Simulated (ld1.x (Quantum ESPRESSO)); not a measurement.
## Plane-wave convergence, TM potential for nobelium (No)

| Property | Result |
| --- | --- |
| Element | No (Z = 102) |
| Generator | ld1.x (Quantum ESPRESSO) 7.5 |
| Type | norm-conserving Troullier–Martins (Kleinman–Bylander form) |
| Functional | LDA (PZ) |
| Relativity | scalar-relativistic |
| Frozen core | [Xe] 4f14 5d10 5f14 |
| Valence charge | 10 |
| Reference configuration | 6s2 6p6 6d0 7s0.5 7p0 (charge +1.5) |
| Partial waves | 6s (bound): rc 1.40 bohr; 6p (bound): rc 2.05 bohr; 6d (bound, empty): rc 3.60 bohr |
| Local potential | the d channel |
| Core correction | Bessel-smoothed model core inside 1.05 bohr |

Occupied shells without a wave of their own: 7s. They enter only through the test configuration that unscreens the potential, and ld1.x also counts them in the model core charge.

The pseudo-atom Hamiltonian at the reference potential is diagonalised in spherical Bessel functions j_l(qr) that vanish at 20 bohr, with q² up to the cutoff. All-electron valence levels (Ry): 6s -5.5463, 7s -0.9717, 6p -2.7153, 7p -0.5673, 6d -0.7099.

**Question.** How do the lowest levels (Ry) of each channel move with the cutoff, and are there ghosts?

**Answer.**

```
cutoff (Ry)     s #1     s #2     s #3     p #1     p #2     p #3     d #1     d #2     f #1  Σ f·Δε (mRy)
          8  -4.9437  -1.0099  -0.3584  -2.6273  -0.5504  -0.2237  -0.6907  -0.2427  -0.1744        1743.4
         12  -5.0133  -1.0180  -0.3627  -2.7002  -0.5688  -0.2296  -0.7088  -0.2465  -0.1747        1162.9
         18  -5.2636  -1.0227  -0.3629  -2.7037  -0.5702  -0.2301  -0.7098  -0.2468  -0.1747         639.1
         30  -5.4821  -1.0294  -0.3637  -2.7146  -0.5712  -0.2304  -0.7098  -0.2468  -0.1747         133.3
         40  -5.4928  -1.0297  -0.3637  -2.7148  -0.5713  -0.2304  -0.7098  -0.2468  -0.1747         110.0
         50  -5.5089  -1.0301  -0.3637  -2.7151  -0.5713  -0.2304  -0.7098  -0.2468  -0.1747          75.9
         60  -5.5282  -1.0305  -0.3638  -2.7152  -0.5713  -0.2304  -0.7098  -0.2468  -0.1747          36.5
         80  -5.5432  -1.0308  -0.3638  -2.7152  -0.5713  -0.2304  -0.7098  -0.2468  -0.1747           6.3
        110  -5.5445  -1.0308  -0.3638  -2.7152  -0.5713  -0.2304  -0.7098  -0.2468  -0.1747           3.8
        140  -5.5461  -1.0309  -0.3638  -2.7152  -0.5713  -0.2304  -0.7098  -0.2468  -0.1747           0.4
        180  -5.5462  -1.0309  -0.3638  -2.7152  -0.5713  -0.2304  -0.7098  -0.2468  -0.1747           0.2
        400  -5.5463  -1.0309  -0.3638  -2.7152  -0.5713  -0.2304  -0.7098  -0.2468  -0.1747           0.0
```

Result: no extra level below or beside the all-electron valence levels (s, p, d, f tested); 10 mRy is reached at 80 Ry and 1 mRy at 140 Ry.

The potential misses its own reference levels by up to 0.8 eV. ld1.x takes every shell without a wave as core, so the model core holds the 7s electrons as well and exchange and correlation see them twice. This cancels in the reference configuration, but the file is broken for other ones, and its errors say nothing about a proper core correction. Its largest configuration-test error is +1036 meV.

Time and hardware: the calculation behind this needed 4.1 s of wall time on one thread (processor not recorded).
